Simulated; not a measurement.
A geometry relaxed with PBE0-D3(BJ)/def2-TZVP, charge 0, multiplicity 1:

```xyz
6

B     -0.0128     1.0914     0.1076
Si     1.0615    -0.4931     0.0154
Si    -1.0497    -0.5205     0.1030
H     -0.0267     2.2784     0.1434
H      2.4006    -1.1470    -0.0603
H     -2.3729    -1.2091     0.1378
```

**Question.** Write the SMILES and the bond lengths and angles.

**Answer.** `B1[SiH]=[SiH]1`
Bond lengths (Å): B1–Si2 1.917, B1–Si3 1.917, B1–H4 1.188, Si2–Si3 2.113, Si2–H5 1.492, Si3–H6 1.492. Bond angles (°): Si2–B1–Si3 66.9, Si2–B1–H4 146.6, Si3–B1–H4 146.5, B1–Si2–Si3 56.5, B1–Si2–H5 150.2, Si3–Si2–H5 153.3, B1–Si3–Si2 56.5, B1–Si3–H6 150.2, Si2–Si3–H6 153.2.
